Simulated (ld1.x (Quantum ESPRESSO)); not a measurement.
**Plane-wave convergence, PAW potential for lead (Pb)**

lead (Pb), PAW, made with ld1.x (Quantum ESPRESSO) 7.5 (PBE, scalar-relativistic). Core [Xe] 4f14, reference 5d10 6s2 6p0 (charge +2). Waves: 6s (bound): rcut 1.75, rcutus 2.05 bohr; 6s channel at 3.25 Ry: rcut 1.75, rcutus 2.05 bohr; 6p (bound, empty): rcut 1.65, rcutus 1.90 bohr; 6p channel at -0.85 Ry: rcut 1.65, rcutus 1.90 bohr; 5d (bound): rcut 1.05, rcutus 1.20 bohr; 5d channel at -2.3 Ry: rcut 1.05, rcutus 1.20 bohr. Local part: all-electron potential smoothed inside 1.50 bohr (lloc = -1). Core correction: Bessel-smoothed model core inside 0.90 bohr. Augmentation charge: PSQ, inside the norm-conserving radii.

The pseudo-atom Hamiltonian at the reference potential is diagonalised in spherical Bessel functions j_l(qr) that vanish at 20 bohr, with q² up to the cutoff. All-electron valence levels (Ry): 6s -2.0170, 6p -1.2623, 5d -2.7816.

Task: How do the lowest levels (Ry) of each channel move with the cutoff, and are there ghosts?

Result:

| cutoff (Ry) | s #1 | s #2 | p #1 | p #2 | d #1 | f #1 | f #2 | Σ f·Δε (mRy) |
| --- | --- | --- | --- | --- | --- | --- | --- | --- |
| 8 | -2.0158 | -1.2663 | -2.1600 | -0.9597 | -1.2670 | -0.3098 | -0.1770 | 15150.1 |
| 18 | -9.8533 | -2.0168 | -6.6803 | -1.2619 | -2.0754 | -0.3150 | -0.1808 | 7064.5 |
| 40 | -12.1779 | -2.0170 | -7.1796 | -1.2623 | -2.7088 | -0.3174 | -0.1825 | 729.7 |
| 60 | -12.2567 | -2.0170 | -7.2041 | -1.2623 | -2.7768 | -0.3175 | -0.1826 | 49.6 |
| 110 | -12.2610 | -2.0170 | -7.2054 | -1.2623 | -2.7815 | -0.3175 | -0.1826 | 3.1 |
| 180 | -12.2610 | -2.0170 | -7.2054 | -1.2623 | -2.7817 | -0.3175 | -0.1826 | 0.5 |
| 400 | -12.2610 | -2.0170 | -7.2054 | -1.2623 | -2.7818 | -0.3175 | -0.1826 | 0.0 |

Result: ghost states, extra bound levels that the all-electron valence spectrum of the same l lacks: s at -166.8 eV, p at -98.0 eV (a true bound ghost makes a file unfit for plane-wave use); 10 mRy is reached at 80 Ry and 1 mRy at 140 Ry.

Test run stopped at test 1 of 7 (negative rho).

Cost: the calculation behind this took 3 s of wall time on one thread (processor not recorded).
